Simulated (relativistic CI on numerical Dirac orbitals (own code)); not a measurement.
Sensitivity of the levels of Cn LVII to α and to the nuclear radius

Method of calculation: Dirac-Coulomb-Breit CI, orbitals from a KLI potential per configuration, derivatives by finite differences, unscaled Slater integrals, QED left out (own radial code, finite nucleus).

Configuration list (outside the closed core [Ar] 3d10): 4s2 4p6 4d10 4f10, 4s2 4p6 4d9 4f11, 4s2 4p5 4d10 4f11, 4s 4p6 4d10 4f11, 4p6 4d10 4f12, 4p6 4d10 4f10 5s2. Levels of other configurations are missing.

With x = (α/α₀)² − 1 an excitation energy changes as ω = ω₀ + qx; K = 2q/ω₀ is the relative enhancement. Terms are leading LS components, so labels can repeat. The field-shift factor is F = δν/δ⟨r²⟩ for the transition from the lowest level.

Lowest level 4s2 4p6 4d10 4f10 5I_8.

```csv
Level,ω₀ (cm⁻¹),q (cm⁻¹),F (GHz/fm²)
4s2 4p6 4d10 4f10 3G_5,69791,3900,5.77
4s2 4p6 4d10 4f10 3D_2,80081,3754,6.04
4s2 4p6 4d10 4f10 3H_6,121639,15580,13.3
4s2 4p6 4d10 4f10 3F_4,138392,14590,14
4s2 4p6 4d10 4f10 3F_4,145134,10490,13.4
4s2 4p6 4d10 4f10 1D_2,204773,23590,21.6
4s2 4p6 4d10 4f10 5I_7,302003,296600,117
4s2 4p6 4d10 4f10 3P_0,313948,39700,34.2
4s2 4p6 4d10 4f10 5I_8,335436,285600,117
4s2 4p6 4d10 4f10 5F_5,368157,302200,124
4s2 4p6 4d10 4f10 3G_4,370523,298500,123
4s2 4p6 4d10 4f10 5G_6,376502,299100,124
4s2 4p6 4d10 4f10 3L_9,377720,282900,120
4s2 4p6 4d10 4f10 5F_3,384015,299800,124
4s2 4p6 4d10 4f10 3D_1,384562,298900,124
4s2 4p6 4d10 4f10 5S_2,386758,298700,124
4s2 4p6 4d10 4f10 3I_7,407037,292700,125
4s2 4p6 4d10 4f10 5G_5,409631,307800,129
4s2 4p6 4d10 4f10 3M_10,410238,281800,123
4s2 4p6 4d10 4f10 5D_4,424206,299000,127
4s2 4p6 4d10 4f10 3F_3,425563,302600,128
4s2 4p6 4d10 4f10 1I_6,439690,294700,127
4s2 4p6 4d10 4f10 3G_5,446896,295200,128
```

At this charge energies of transitions that change n are usually good to better than 1 %, and those within a shell (Δn = 0) to a few per cent.

(1) Which transition from the lowest level has the largest |K|?

## Answers

(1) 4s2 4p6 4d10 4f10 5I_7 at 302003 cm⁻¹, K = 1.96.
